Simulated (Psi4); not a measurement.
The aim was a calculation of C3H8N (SMILES [CH2-]N(C)C), charge -1, singlet, geometry from GFN2-xTB (a gas-phase anion, which may not be bound at this level) with B3LYP/6-31G* (Psi4).

Psi4 was given this input:
```
memory 2 GB

molecule {
-1 1
N 
C  1 1.552330
C  1 1.433896 2 108.835663
C  1 1.433896 3 1.918836 2 119.120078
H  2 1.142737 1 101.407848 3 -67.974331
H  2 1.142737 5 101.378024 1 104.266240
H  3 1.114079 1 113.752993 4 60.195597
H  3 1.104234 7 107.517584 1 122.727351
H  3 1.091806 8 108.444887 7 -115.862947
H  4 1.114079 1 113.752993 3 -60.195597
H  4 1.091806 10 107.420754 1 120.736121
H  4 1.104234 11 108.444887 10 -115.925720
}

set {
  basis 6-31g*
}

energy('b3lyp')
print_variables()
```

The log (banner, timings and long lists left out):

```
Traceback (most recent call last):
  File "psi4", line 375, in <module>
  File "<string>", line 32, in <module>
  File "site-packages/psi4/driver/driver.py", line 532, in energy
  File "site-packages/psi4/driver/qcdb/molecule.py", line 1721, in to_dict
  File "site-packages/qcelemental/molparse/from_arrays.py", line 352, in from_arrays
  File "site-packages/qcelemental/molparse/from_arrays.py", line 612, in validate_and_fill_geometry

qcelemental.exceptions.ValidationError: Following atoms are too close: [(2, np.int64(3), np.float64(0.04801894153208847))]

Printing out the relevant lines from the Psithon --> Python processed input file:
    H  4 1.091806 10 107.420754 1 120.736121
    H  4 1.104234 11 108.444887 10 -115.925720
    """)
    core.IO.set_default_namespace("")
    core.set_global_option("BASIS", "6-31g*")
--> energy('b3lyp')
    print_variables()

!----------------------------------------------------------------------------------!
!                                                                                  !
!  Following atoms are too close: [(2, np.int64(3),                                !
!     np.float64(0.04801894153208847))]                                            !
!                                                                                  !
!----------------------------------------------------------------------------------!
```

Q: Diagnose this run.

A: The angle in row 4 of the Z-matrix is in radians. The program stops before any SCF cycle: `qcelemental.exceptions.ValidationError: Following atoms are too close: [(2, np.int64(3), np.float64(0.04801894153208847))]`. Mend: give it in degrees.
```diff
 C  1 1.433896 2 108.835663
-C  1 1.433896 3 1.918836 2 119.120078
+C  1 1.433896 3 109.941179 2 119.120078
 H  2 1.142737 1 101.407848 3 -67.974331
```
The mended run converges to -173.76428 Eh.
